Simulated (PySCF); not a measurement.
Positional isomers: furan fluoro+boryl. Gas-phase values, no solvent. One relaxed conformer stands for each flexible species; it need not be the lowest. Strings in code marks are SMILES.

All values below come from PBE-D3(BJ)/def2-TZVP // B3LYP-D3(BJ)/def2-SVP (PySCF). Excitations are Tamm–Dancoff values on a coarser integration grid. The basis has no diffuse functions, so Rydberg states are missing or too high.

| species | HOMO (eV) | brightest of the four lowest singlets (TDA) (eV) | S1–T1 gap (TDA) (eV) | S1 oscillator strength |
|---|---|---|---|---|
| `Bc1cc(F)co1` | -6.34 | 5.32 | 1.68 | … |
| `Bc1ccc(F)o1` | -6.25 | 4.91 | … | 0.466 |
| `Bc1c(F)occ1` | … | 5.89 | 1.05 | 0.050 |
| `c1(B)cc(F)oc1` | -6.03 | … | 1.04 | 0.032 |
| `Bc1cocc1F` | -6.13 | … | 0.75 | … |
| `Fc1c(B)occ1` | -6.41 | 5.13 | 1.89 | 0.024 |

Task: Complete the blanks.

Result: 
- `Bc1cc(F)co1`, S1 oscillator strength: 0.203
- `Bc1ccc(F)o1`, S1–T1 gap (TDA) (eV): 1.94
- `Bc1c(F)occ1`, HOMO (eV): -6.08
- `c1(B)cc(F)oc1`, brightest of the four lowest singlets (TDA) (eV): 5.85
- `Bc1cocc1F`, brightest of the four lowest singlets (TDA) (eV): 5.70
- `Bc1cocc1F`, S1 oscillator strength: 0.018
